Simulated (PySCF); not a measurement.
Geometry (Å), X unknown:
| atom | x | y | z |
| --- | --- | --- | --- |
| X1 | 3.19 | 1.11 | -0.29 |
| N2 | 1.14 | 0.98 | -0.25 |
| C3 | 0.30 | 0.23 | 0.69 |
| C4 | -1.10 | 0.75 | 0.37 |
| C5 | -0.75 | 2.04 | -0.33 |
| N6 | 0.49 | 2.10 | -0.67 |
| H7 | 3.73 | -0.48 | 0.07 |
| H8 | 3.73 | 2.21 | 0.91 |
| H9 | 3.61 | 1.62 | -1.86 |
| H10 | 0.57 | 0.46 | 1.74 |
| H11 | 0.41 | -0.86 | 0.55 |
| H12 | -1.65 | 0.09 | -0.32 |
| H13 | -1.73 | 0.89 | 1.26 |
| H14 | -1.44 | 2.83 | -0.63 |

Total charge 0, multiplicity 1, PBE0-D3(BJ)/def2-SVP geometry.

GIAO shieldings of the other atoms, PBE0, dyall-v2z on X and pcJ-1 elsewhere, two-component X2C with screened spin–orbit coupling, gas phase (PySCF).

| atoms | spin-free (ppm) | with spin–orbit (ppm) |
| --- | --- | --- |
| N2 | 117.6 | 123.4 |
| N6 | -142.1 | -140.8 |
| C3 | 130.8 | 131.5 |
| C4 | 149.8 | 150.7 |
| C5 | 45.8 | 47.0 |
| H7/H8/H9 | 26.15 | 24.94 |
| H10/H11 | 27.97 | 27.95 |
| H12/H13 | 28.90 | 28.92 |
| H14 | 24.90 | 24.90 |

The difference holds spin–orbit coupling.

Problem. What is X, and roughly what is its own shielding with spin–orbit coupling?

Solution. X is tin (Sn); σ = 3701 ppm at X1. The compound is SMILES [SnH3][N]1CCC=N1, C3H8N2Sn.

Timing: of two timed runs behind this (PBE0/pcJ-1 Sn:dyall-v2z NMR shielding; inputs of 14 atoms), the shorter needed 1.7 min of wall time and the longer 5.2 min, on one thread of Arm Neoverse V2. The hosts were shared, so the times are rough.
